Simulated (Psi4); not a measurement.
HF$_{5}$OW (SMILES [OH][W]([F])([F])([F])([F])[F]), singlet, at a GFN2-xTB geometry (such geometries of metal compounds can be far from the true shape; here W–O–H is straight, and the dipole moment depends on that) (core potentials on W).

Psi4 was given this input:
```
memory 2 GB

molecule {
0 1
W     0.00634034   -0.01303555    0.00301076
F    -0.78081071    1.60532460   -0.37077427
F     1.41436142    0.93232006    0.77031304
F     0.84277491    0.09380034   -1.65648816
F    -0.89290696    0.00926971    1.63268256
F    -1.46449346   -0.82925000   -0.79411864
O     0.78305903   -1.60994707    0.37184191
H     1.19601609   -2.45897504    0.56793790
}

set {
  basis def2-svp
}

energy('revpbe')
print_variables()
```

### Question
What does this run give for the total energy, nuclear repulsion energy, dipole moment, number of basis functions?

### Answer

The total energy is -641.849470 Ha. The nuclear repulsion energy is 448.9664 Eh and the dipole moment is 3.93 D. The number of basis functions is 121.
